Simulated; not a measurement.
A set of 12 reactions (isomerisation), with CCSD(T)/CBS values in kJ/mol:

| reaction | ΔE |
| --- | --- |
| `[CH3][GeH2][CH]=O` → `C[CH2][Ge][OH]` | -107.7 |
| `FC1O[SiH2][SiH2]1` → `F[C@H]1O[Si@H]1[SiH3]` | 68.0 |
| `C=C=CCF` → `C=C1CC1F` | 35.2 |
| `F[CH](F)[GeH2][SiH3]` → `F[SiH](F)[CH2][GeH3]` | -457.9 |
| `C=CS[SiH3]` → `C[SiH]1CS1` | -72.1 |
| `C[Si@H]1[SiH2][C@H]1Cl` → `C=C[SiH2][SiH2]Cl` | -178.8 |
| `C=CNCC` → `C=C(C)CN` | -15.4 |
| `COC1=NC1` → `C=CC(N)=O` | -222.7 |
| `BB(O)S` → `OBBS` | -30.1 |
| `BC(C)B[SiH3]` → `CB[SiH2]BC` | -23.5 |
| `OCC#CF` → `OC1=C(F)C1` | 32.4 |
| `CC/C=C/N` → `CC1CCN1` | 51.5 |

Calculated with an electronic-structure code (gas phase, PBE0-D4/def2-TZVP geometries, no zero-point term in ΔE). CCSD(T)/CBS adds triple-zeta CCSD(T) − MP2 to the extrapolated MP2 energy (def2 sets, frozen cores). Functionals use def2-TZVPP. B3LYP here is the variant with VWN-RPA as its local correlation; programs differ in this. For Ge outer-core shells are correlated without core-valence functions, which leaves a few kJ/mol of doubt a bond. Scalar relativity is left out up to krypton. One conformer a species, not always the lowest. Close contacts that the SMILES don't draw, and that count in the energies: H···Si 1.62 Å in `C[Si@H]1[SiH2][C@H]1Cl`.

(1) Give the mean, mean absolute and largest difference (level minus CCSD(T)/CBS, kJ/mol) for: PBE-D4, PBE0-D4, B3LYP-D4, ωB97M-V, PBE, PBE0, B3LYP, HF/def2-TZVPP, SCS-MP2/def2-TZVPP, CCSD/def2-TZVPP, MP2/def2-QZVPP, SCS-MP2/def2-QZVPP, HF/CBS(def2), CCSD/CBS(def2). (Best estimate.)

The largest T1 diagnostic in the set is 0.016, for `OBBS` (customary mark 0.02).

CCSD(T)/CBS is a level of theory with its own doubt, and the functionals carry their triple-zeta basis error, so these figures describe this set and don't rank the functionals.

## Answers

(1) The calculation gave: 
```json
{"level": "PBE-D4", "mean": "3.6", "mean absolute": "15.0", "largest": "54.9"}
{"level": "PBE0-D4", "mean": "0.5", "mean absolute": "11.9", "largest": "35.5"}
{"level": "B3LYP-D4", "mean": "4.1", "mean absolute": "7.9", "largest": "27.1"}
{"level": "ωB97M-V", "mean": "1.8", "mean absolute": "5.5", "largest": "18.3"}
{"level": "PBE", "mean": "3.6", "mean absolute": "15.7", "largest": "56.1"}
{"level": "PBE0", "mean": "0.5", "mean absolute": "12.0", "largest": "36.4"}
{"level": "B3LYP", "mean": "4.1", "mean absolute": "10.2", "largest": "29.1"}
{"level": "HF/def2-TZVPP", "mean": "3.2", "mean absolute": "16.2", "largest": "-62.2"}
{"level": "SCS-MP2/def2-TZVPP", "mean": "1.9", "mean absolute": "5.3", "largest": "16.8"}
{"level": "CCSD/def2-TZVPP", "mean": "2.0", "mean absolute": "4.0", "largest": "17.0"}
{"level": "MP2/def2-QZVPP", "mean": "-2.3", "mean absolute": "5.5", "largest": "-22.8"}
{"level": "SCS-MP2/def2-QZVPP", "mean": "0.1", "mean absolute": "4.8", "largest": "-13.5"}
{"level": "HF/CBS(def2)", "mean": "2.5", "mean absolute": "16.6", "largest": "-62.7"}
{"level": "CCSD/CBS(def2)", "mean": "-0.7", "mean absolute": "1.9", "largest": "-7.2"}
```

Wall times of runs on species here (8 to 15 atoms): PBE-D4/def2-TZVPP single point (24 runs), 1.2 to 5.5 s each on 2 to 4 threads, plus one NVIDIA H100 GPU for one of the runs; B3LYP-D4/def2-TZVPP single point (24 runs), 2.2 to 9.5 s each on 2 to 4 threads, plus one NVIDIA H100 GPU for one of the runs; B97M-V/def2-TZVPP single point (12 runs), 3.1 to 15 s each on 2 to 4 threads; MP2/def2-QZVPP single point (24 runs), 3.2 to 52 s each on 2 to 4 threads, plus one NVIDIA H100 GPU for 3 of the runs; PBE0-D4/def2-TZVP relaxation (24 runs), 12 s to 1.8 min each on 2 to 4 threads, plus one NVIDIA H100 GPU for 3 of the runs; CCSD(T)/def2-TZVPP single point (24 runs), 4.2 s to 13 min each on 2 to 4 threads, plus one NVIDIA H100 GPU for 3 of the runs. They ran on various AMD EPYC, Arm Neoverse and Intel Xeon processors (where recorded). Some hosts and some GPUs were shared, so the times are rough. The program was a development build.
